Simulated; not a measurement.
Results of a calculation; reference values are marked as such.
All-electron atom: Lu I in [Xe] 4f14 5d1 6s2 (the NIST ground configuration). Code: a radial shooting solver on a logarithmic mesh with Libxc functionals. Model: scalar-relativistic Kohn-Sham, r2SCAN, spin-polarised, spherical densities, finite nucleus; open shells are filled with parallel spins first (spin-orbit coupling, left out, can overturn this in heavy ions); meta-GGA in the generalised Kohn-Sham scheme; Fermi nuclear charge, rms radius 5.37 fm.

Normalised radial functions P(r) = r R(r), r in bohr:

| r | 5p down | 4f down |
|---|---|---|
| 0.002439 | 0.0061 | 0.0000 |
| 0.003332 | 0.0103 | 0.0000 |
| 0.004552 | 0.0171 | 0.0000 |
| 0.006169 | 0.0280 | 0.0000 |
| 0.008428 | 0.0456 | 0.0000 |
| 0.01151 | 0.0722 | 0.0001 |
| 0.01573 | 0.1098 | 0.0003 |
| 0.02132 | 0.1559 | 0.0010 |
| 0.02912 | 0.2041 | 0.0029 |
| 0.03979 | 0.2307 | 0.0083 |
| 0.05436 | 0.1982 | 0.0227 |
| 0.07367 | 0.0751 | 0.0568 |
| 0.1006 | -0.1332 | 0.1335 |
| 0.1375 | -0.3106 | 0.2819 |
| 0.1878 | -0.2650 | 0.5216 |
| 0.2546 | 0.0645 | 0.8174 |
| 0.3478 | 0.4390 | 1.0898 |
| 0.4751 | 0.4054 | 1.1973 |
| 0.6491 | -0.1336 | 1.0793 |
| 0.8867 | -0.7503 | 0.8161 |
| 1.202 | -0.9800 | 0.5350 |
| 1.642 | -0.7705 | 0.2979 |
| 2.243 | -0.3958 | 0.1405 |
| 3.064 | -0.1313 | 0.0546 |
| 4.153 | -0.0307 | 0.0189 |
| 5.673 | -0.0036 | 0.0046 |
| 7.751 | -0.0002 | 0.0008 |
| 10.59 | 0.0000 | 0.0001 |

5p down: eigenvalue -32.491 eV, 3 radial nodes at r = 0.0832, 0.243, 0.609 bohr, <r> = 1.39 bohr, 90 % of the charge inside 2.04 bohr. 4f down: eigenvalue -9.678 eV, 0 radial nodes, <r> = 0.721 bohr, 90 % of the charge inside 1.24 bohr.

Cost: the run behind this took 0.32 s of wall time on one thread (processor not recorded).
